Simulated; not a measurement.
The numbers below are computed, except where a source is named.
Hf3+, configuration [Xe] 4f14 5d1.

Code: a radial shooting solver on a logarithmic mesh with Libxc functionals. Model: Dirac Kohn-Sham, RPBE, spin-unpolarised, spherical densities, point nucleus; open shells are shared between the two j in proportion to 2j + 1.

Energy parts (eV):
total: -410798.16
kinetic: 459631.26
electron-nucleus: -1021294.70
Hartree: 159286.77
exchange-correlation: -8421.48

Orbitals (lengths in bohr, moments of r in powers of bohr; r(90%) holds 90 % of the orbital's charge):
[
 {"orbital": "1s1/2", "occ.": "2", "eigenvalue (eV)": "-65231.05", "<1/r>": "83.86", "r(90%)": "0.0345", "<r>": "0.01898", "<r^4>": "6.618e-07"},
 {"orbital": "2s1/2", "occ.": "2", "eigenvalue (eV)": "-11171.10", "<1/r>": "20.32", "r(90%)": "0.125", "<r>": "0.07976", "<r^4>": "0.0001001"},
 {"orbital": "2p1/2", "occ.": "2", "eigenvalue (eV)": "-10668.57", "<1/r>": "20.28", "r(90%)": "0.110", "<r>": "0.06612", "<r^4>": "0.00006068"},
 {"orbital": "2p3/2", "occ.": "4", "eigenvalue (eV)": "-9476.697", "<1/r>": "17.23", "r(90%)": "0.120", "<r>": "0.07385", "<r^4>": "0.00008643"},
 {"orbital": "3s1/2", "occ.": "2", "eigenvalue (eV)": "-2566.290", "<1/r>": "7.454", "r(90%)": "0.306", "<r>": "0.2081", "<r^4>": "0.003729"},
 {"orbital": "3p1/2", "occ.": "2", "eigenvalue (eV)": "-2343.902", "<1/r>": "7.367", "r(90%)": "0.298", "<r>": "0.1981", "<r^4>": "0.003311"},
 {"orbital": "3p3/2", "occ.": "4", "eigenvalue (eV)": "-2088.455", "<1/r>": "6.581", "r(90%)": "0.318", "<r>": "0.2124", "<r^4>": "0.004304"},
 {"orbital": "3d3/2", "occ.": "4", "eigenvalue (eV)": "-1712.913", "<1/r>": "6.472", "r(90%)": "0.290", "<r>": "0.1863", "<r^4>": "0.002954"},
 {"orbital": "3d5/2", "occ.": "6", "eigenvalue (eV)": "-1657.207", "<1/r>": "6.284", "r(90%)": "0.296", "<r>": "0.1908", "<r^4>": "0.003201"},
 {"orbital": "4s1/2", "occ.": "2", "eigenvalue (eV)": "-538.8379", "<1/r>": "3.124", "r(90%)": "0.673", "<r>": "0.4681", "<r^4>": "0.08927"},
 {"orbital": "4p1/2", "occ.": "2", "eigenvalue (eV)": "-447.7746", "<1/r>": "3.012", "r(90%)": "0.691", "<r>": "0.4746", "<r^4>": "0.09863"},
 {"orbital": "4p3/2", "occ.": "4", "eigenvalue (eV)": "-389.3625", "<1/r>": "2.739", "r(90%)": "0.738", "<r>": "0.5075", "<r^4>": "0.1287"},
 {"orbital": "4d3/2", "occ.": "4", "eigenvalue (eV)": "-239.9203", "<1/r>": "2.519", "r(90%)": "0.794", "<r>": "0.5286", "<r^4>": "0.1713"},
 {"orbital": "4d5/2", "occ.": "6", "eigenvalue (eV)": "-229.2249", "<1/r>": "2.453", "r(90%)": "0.811", "<r>": "0.5401", "<r^4>": "0.1867"},
 {"orbital": "5s1/2", "occ.": "2", "eigenvalue (eV)": "-94.0386", "<1/r>": "1.185", "r(90%)": "1.63", "<r>": "1.131", "<r^4>": "3.051"},
 {"orbital": "5p1/2", "occ.": "2", "eigenvalue (eV)": "-68.1240", "<1/r>": "1.056", "r(90%)": "1.83", "<r>": "1.253", "<r^4>": "4.832"},
 {"orbital": "5p3/2", "occ.": "4", "eigenvalue (eV)": "-60.1739", "<1/r>": "0.9641", "r(90%)": "1.98", "<r>": "1.353", "<r^4>": "6.585"},
 {"orbital": "4f5/2", "occ.": "6", "eigenvalue (eV)": "-44.9776", "<1/r>": "1.937", "r(90%)": "1.13", "<r>": "0.6672", "<r^4>": "0.8469"},
 {"orbital": "4f7/2", "occ.": "8", "eigenvalue (eV)": "-43.2296", "<1/r>": "1.906", "r(90%)": "1.15", "<r>": "0.6792", "<r^4>": "0.9247"},
 {"orbital": "5d3/2", "occ.": "0.4", "eigenvalue (eV)": "-27.4382", "<1/r>": "0.6679", "r(90%)": "2.94", "<r>": "1.920", "<r^4>": "31.18"},
 {"orbital": "5d5/2", "occ.": "0.6", "eigenvalue (eV)": "-26.7447", "<1/r>": "0.6498", "r(90%)": "3.01", "<r>": "1.968", "<r^4>": "34.24"}
]

The highest occupied level is 5d5/2 at -26.745 eV. The density falls to 0.001 e/bohr^3 at r = 3.30 bohr. For comparison, the ionisation energy in NIST's Atomic Spectra Database is 33.37 eV (semi-empirical). In exact Kohn-Sham theory the highest level is minus the ionisation energy, but local and semilocal functionals leave it too shallow, through self-interaction and a potential that decays too fast; potentials with the right tail come closer. Summed over all electrons, <r^2> = 33.70 bohr^2, which gives a Langevin (diamagnetic) susceptibility term of -26.7 x 10^-6 cm^3/mol.

Beside tabulated values, note that spin-unpolarised runs miss the spin-polarisation part of the exchange energy of open shells.

Time and hardware: the run behind this took 0.17 s on one thread (processor not recorded).
